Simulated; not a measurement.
FOS, charge -1, singlet, at a GFN2-xTB geometry (a state made from the parent by changing its charge) (a gas-phase anion, which may not be bound at this level); CCSD(T)/STO-3G run with an electronic-structure code.

The program was given this input:
Input:
```yaml
crystal:
  periodic: [false, false, false]
  atoms:
    - {symbol: O, position_ang: [-1.27463780, -0.53638971, 0.03060707]}
    - {symbol: S, position_ang: [-0.16339039, 0.49202340, 0.00116830]}
    - {symbol: F, position_ang: [1.42348318, -0.39791743, -0.02928327]}
basis:
  gaussian:
    orbitals: STO-3G
total_charge: -1
magnetization: {spin_polarized: false}
correlation: {method: ccsd_t, electrons: all}
```

Output, abridged:

```
Functional definition: HF
238 factors; integrals over basis functions are off by at most 1.2e-5 eV
mean field evaluation 1: about -15365.2856 eV, gradient 1.9e1 eV
mean field evaluation 2: about -15365.3853 eV, gradient 1.9e1 eV
mean field evaluation 4: about -15366.9241 eV, gradient 2.0e0 eV
mean field evaluation 8: about -15366.9583 eV, gradient 1.7e-2 eV
mean field evaluation 16: about -15366.8301 eV, gradient 8.4e-1 eV
mean field evaluation 32: about -15366.9990 eV, gradient 8.7e-1 eV
mean field -15366.95834002 eV, -564.7253028974 hartree, gradient 1.6e-6 eV, S^2 0.000000; 3 other end points of the search recorded, 0 dependent functions left out; unrestricted orbitals would lower it
determinant -15366.95834002 eV, -564.7253028974 hartree, with singles and doubles -15369.64160488 eV, -564.8239110622 hartree
determinant -15357.65700585 eV, -564.3834851713 hartree, with singles and doubles -15361.77637088 eV, -564.5348690438 hartree
reference -15366.95834002 eV, -564.7253028974 hartree; 17, 17 occupied and 2, 2 virtual orbitals, 238 factors
second order -2.06310306 eV of doubles, -0.00000000 eV of singles
cycle   1  -2.68282052 eV  change    4.4e-4 eV  update   1.0e-3
cycle   2  -2.68339390 eV  change   -5.7e-4 eV  update   4.5e-4
cycle   3  -2.68304632 eV  change    3.5e-4 eV  update   3.0e-4
cycle   4  -2.68311570 eV  change   -6.9e-5 eV  update   7.9e-5
cycle   5  -2.68323341 eV  change   -1.2e-4 eV  update   3.9e-5
cycle   6  -2.68330496 eV  change   -7.2e-5 eV  update   1.2e-5
cycle   7  -2.68330790 eV  change   -2.9e-6 eV  update   3.0e-6
perturbative correction -0.15998811 eV, -0.0058794545 hartree
Total energy: -15369.80163603 eV, -564.8297920983 hartree
```
